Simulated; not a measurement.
Cost and result for the atomization energy of CH6OSeSi (`C[Se][SiH2]O`) (10 atoms, 9 bonds).

Cartesian coordinates in Å:
```
C 0.972 -0.298 1.477
Se 1.554 -0.424 -0.389
Si -0.352 0.350 -1.305
O -1.609 -0.655 -0.947
H 0.093 -0.920 1.631
H 0.764 0.738 1.738
H 1.795 -0.670 2.084
H -0.087 0.410 -2.764
H -0.683 1.705 -0.782
H -2.447 -0.237 -0.743
```

Charge 0, multiplicity 1. Correlated methods include outer-core shells of Se, which these sets cover unevenly. Scalar relativity is left out up to krypton. Geometry: relaxed with PBE0-D4/def2-TZVP. It is one conformer, not always the lowest. Program: an electronic-structure code. All runs use 4 threads of an Arm Neoverse V2 on a shared host. Times are those of one run each, without the atoms' runs, and a repeat can differ threefold. Electronic energies, without spin–orbit coupling; frozen cores. CCSD(T)/CBS adds CCSD(T) − MP2 in def2-TZVPP to the MP2 limit, and its time is that of the two runs behind it. T1 = 0.010. With those shells the extrapolation isn't a true limit. B3LYP takes the VWN-RPA correlation (the form of Gaussian; ORCA's B3LYP/G).

CCSD(T)/CBS is a level of theory with its own doubt, some kJ/mol a heavy atom from the limit and from the frozen cores, so smaller differences don't rank the functionals.

```
                             level  functions  wall time
   PBE-D4/def2-TZVPP (with forces)        236        2 s
                PBE0-D4/def2-TZVPP        236      2.5 s
 B3LYP-D4/def2-TZVPP (with forces)        236      3.7 s
r2SCAN-D4/def2-TZVPP (with forces)        236      3.8 s
                 B2PLYP/def2-TZVPP        236      4.3 s
                ωB97X-V/def2-TZVPP        236      6.5 s
  ωB97M-V/def2-TZVPP (with forces)        236      9.5 s
                    MP2/def2-QZVPP        453       17 s
                CCSD(T)/def2-TZVPP        236      120 s
                 CCSD(T)/CBS(def2)          –    2.2 min
```

(1) What atomization energy does each give, and how far from CCSD(T)/CBS? (An estimate is asked.)

Answers

(1) Computed: 
```csv
level,atomization (kJ/mol),difference from CCSD(T)/CBS,per bond
PBE-D4/def2-TZVPP (with forces),3460.7,8.4,0.9
PBE0-D4/def2-TZVPP,3411.7,-40.6,-4.5
B3LYP-D4/def2-TZVPP (with forces),3424.0,-28.3,-3.1
r2SCAN-D4/def2-TZVPP (with forces),3438.8,-13.5,-1.5
B2PLYP/def2-TZVPP,3389.0,-63.3,-7.0
ωB97X-V/def2-TZVPP,3444.5,-7.8,-0.9
ωB97M-V/def2-TZVPP (with forces),3433.1,-19.2,-2.1
MP2/def2-QZVPP,3450.0,-2.3,-0.3
CCSD(T)/def2-TZVPP,3353.1,-99.2,-11.0
CCSD(T)/CBS(def2),3452.3,0.0,0.0
```

In def2-TZVPP, CCSD(T) changes the Hartree–Fock value by +858.0 kJ/mol (the triples alone add +46.9 kJ/mol) and MP2 changes it by +896.3 kJ/mol; breaking electron pairs costs correlation energy, which Hartree–Fock lacks. The D4 term adds +35.0 kJ/mol with B3LYP and +18.2 kJ/mol with PBE0; it sums over pairs of atoms, weighted by their polarisabilities, and B3LYP, whose exchange is more repulsive, gets the larger term. From PBE to PBE0 (25 % exact exchange), in def2-TZVPP and without D4, the atomization energy moves by −45.7 kJ/mol: exact exchange takes away binding that semilocal exchange gives to molecules.

For some Ge, Se and Sn compounds the MP2-based and the directly extrapolated limit differ by 10 to 25 kJ/mol.
